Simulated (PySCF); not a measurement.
Intended: F5Sb (SMILES [F][Sb]([F])([F])([F])[F]), singlet, geometry from GFN2-xTB (all electrons, no relativity), M06L/3-21G run with PySCF.

The PySCF input:
```python
from pyscf import gto, scf, dft

mol = gto.M(
    atom='''
Sb   -0.00538098   -0.01804812   -0.00232090
F     1.27108124   -0.77244999    1.17556001
F    -1.28766979    0.72948715   -1.17818027
F    -1.28766979    0.72948715   -1.17818027
F     0.23534493    1.68191679    0.82082326
F     1.08319346   -0.49526191   -1.49023129
F    -1.32250323   -1.22629968    0.65862935
''',
    basis='3-21g',
    charge=0,
    spin=0,
    verbose=4,
)

mf = dft.RKS(mol)
mf.xc = 'm06l'
mf.kernel()
mf.analyze()
```

It wrote (shortened):

```
Traceback (most recent call last):
  File "input.py", line 3, in <module>
  File "site-packages/pyscf/gto/mole.py", line 119, in M
  File "site-packages/pyscf/gto/mole.py", line 2604, in build
  File "site-packages/pyscf/gto/mole.py", line 2392, in nelec
RuntimeError: Electron number 105 and spin 0 are not consistent
Note mol.spin = 2S = Nalpha - Nbeta, not 2S+1
```

### Question
Why isn't this the intended calculation, and what should change?

### Answer
The line of atom 3 was pasted twice. The program stops before any SCF cycle: `RuntimeError: Electron number 105 and spin 0 are not consistent`. Mend: delete the second copy.
```diff
     atom='''
-Sb   -0.00538098   -0.01804812   -0.00232090
-F     1.27108124   -0.77244999    1.17556001
-F    -1.28766979    0.72948715   -1.17818027
-F    -1.28766979    0.72948715   -1.17818027
-F     0.23534493    1.68191679    0.82082326
-F     1.08319346   -0.49526191   -1.49023129
-F    -1.32250323   -1.22629968    0.65862935
+Sb   -0.005381   -0.018048   -0.002321
+F     1.271081   -0.772450    1.175560
+F    -1.287670    0.729487   -1.178180
+F     0.235345    1.681917    0.820823
+F     1.083193   -0.495262   -1.490231
+F    -1.322503   -1.226300    0.658629
 ''',
```
The mended run converges to -6784.63551 Eh.
